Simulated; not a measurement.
Ionisation ladder of berkelium, from Bk66+ to Bk87+. Each ion is in the ground configuration listed by NIST, and IE = E(next ion) - E(this ion). Method: Dirac Kohn-Sham, PBE, spin-unpolarised, spherical densities, point nucleus; open shells are shared between the two j in proportion to 2j + 1; computed with a radial shooting solver on a logarithmic mesh with Libxc functionals.

| species | configuration | IE, Delta-SCF (eV) | -e(HOMO) (eV) | HOMO | IE, NIST (eV) | kind | error (eV) |
|---|---|---|---|---|---|---|---|
| Bk66+ | [Ar] 3d10 4s2 4p1 | 4763.6 | 4577.5 | 4p3/2 | 5040 | theory | -276.4 |
| Bk67+ | [Ar] 3d10 4s2 | 5302.2 | 5258.7 | 4s1/2 | 5270 | theory | +32.2 |
| Bk68+ | [Ar] 3d10 4s1 | 5389.8 | 5345.9 | 4s1/2 | 5360 | theory | +29.8 |
| Bk69+ | [Ar] 3d10 | 8601.0 | 8409.5 | 3d5/2 | 8500 | theory | +101.0 |
| Bk70+ | [Ar] 3d9 | 8786.7 | 8593.1 | 3d5/2 | 8670 | theory | +116.7 |
| Bk71+ | [Ar] 3d8 | 8973.9 | 8778.1 | 3d5/2 | 8850 | theory | +123.9 |
| Bk72+ | [Ar] 3d7 | 9162.5 | 8964.5 | 3d5/2 | 9050 | theory | +112.5 |
| Bk73+ | [Ar] 3d6 | 9352.5 | 9152.4 | 3d5/2 | 9240 | theory | +112.5 |
| Bk74+ | [Ar] 3d5 | 9543.9 | 9341.6 | 3d5/2 | 9420 | theory | +123.9 |
| Bk75+ | [Ar] 3d4 | 9736.7 | 9532.3 | 3d5/2 | 9880 | theory | -143.3 |
| Bk76+ | [Ar] 3d3 | 9930.8 | 9724.2 | 3d5/2 | 10070 | theory | -139.2 |
| Bk77+ | [Ar] 3d2 | 10126.2 | 9917.4 | 3d5/2 | 10280 | theory | -153.8 |
| Bk78+ | [Ar] 3d1 | 10322.8 | 10111.9 | 3d5/2 | 10480 | theory | -157.2 |
| Bk79+ | [Ar] | 11501.1 | 10959.0 | 3p3/2 | 11020 | theory | +481.1 |
| Bk80+ | [Ne] 3s2 3p5 | 11680.3 | 11134.1 | 3p3/2 | 11190 | theory | +490.3 |
| Bk81+ | [Ne] 3s2 3p4 | 11859.9 | 11309.6 | 3p3/2 | 11380 | theory | +479.9 |
| Bk82+ | [Ne] 3s2 3p3 | 12039.7 | 11485.4 | 3p3/2 | 11550 | theory | +489.7 |
| Bk83+ | [Ne] 3s2 3p2 | 12219.4 | 11661.3 | 3p3/2 | 13090 | theory | -870.6 |
| Bk84+ | [Ne] 3s2 3p1 | 12398.7 | 11836.8 | 3p3/2 | 13300 | theory | -901.3 |
| Bk85+ | [Ne] 3s2 | 13787.9 | 13698.5 | 3s1/2 | 13720 | theory | +67.9 |
| Bk86+ | [Ne] 3s1 | 13967.1 | 13877.3 | 3s1/2 | 13910 | theory | +57.1 |
| Bk87+ | [Ne] | 30189 | 28221 | 2p3/2 | 28380 | theory | +1808.6 |

Reference values: NIST Atomic Spectra Database (exp. = measured, semi-emp. = semi-empirical, theory = theoretical value adopted there). The ionisation energy per charge of the ion left behind rises most, in proportion, at Bk87+ ([Ne]), from 160.54 to 343.05 eV. Spin polarisation and multiplet splitting are left out, so open shells lie too high by an amount that depends on their filling. Sharing an open shell by 2j + 1 raises it above the true ground level by a part of the spin-orbit splitting, which enters the differences from NIST.

Beside tabulated values, note that spin-unpolarised runs miss the spin-polarisation part of the exchange energy of open shells.

Timing: 23 timed runs behind this took 0.04 to 0.08 s of wall time each (median 0.07 s), on one thread (processor not recorded).
